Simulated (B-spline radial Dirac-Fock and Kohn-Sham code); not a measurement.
# Form factor and incoherent scattering function of At⁵⁶⁺

System: astatine as At⁵⁶⁺, [Ar] 3d10 4s1.

Model: Dirac-Fock orbitals of the configuration average with a finite nucleus. Program: a B-spline atomic structure program. f₀ is the Fourier transform of the spherical electron density, S the Waller-Hartree incoherent function, and s = sin θ/λ. The electron scattering factor follows from the Mott-Bethe formula f_e = 0.023934 Å⁻¹·(Z − f₀)/s².

```csv
s (Å⁻¹),f₀,S,f_e (Å)
0,29.000,0.000,–
0.04,28.992,0.008,837.805
0.05,28.988,0.012,536.236
0.06,28.983,0.018,372.421
0.08,28.969,0.031,209.537
0.1,28.952,0.049,134.145
0.13,28.919,0.082,79.422
0.16,28.878,0.124,52.470
0.21,28.790,0.213,30.506
0.27,28.655,0.348,18.499
0.34,28.455,0.545,11.707
0.43,28.137,0.852,7.360
0.55,27.611,1.345,4.541
0.7,26.805,2.064,2.843
0.89,25.589,3.086,1.795
1.13,23.822,4.472,1.147
1.44,21.334,6.320,0.735
1.83,18.168,8.631,0.478
2.33,14.467,11.391,0.311
2.97,10.724,14.364,0.202
3.78,7.669,17.318,0.130
4.81,5.732,20.130,0.082
6.13,4.582,22.640,0.051
```

f₀ starts at the number of electrons, 29, and has fallen to half at s ≈ 2.33 Å⁻¹. The sum of ⟨r²⟩ over the electrons is 0.6496 bohr². For an ion f_e diverges as s goes to zero, because of the net charge.

Values without a named source are computed, but for edge energies of neutral atoms, which are taken from tables.
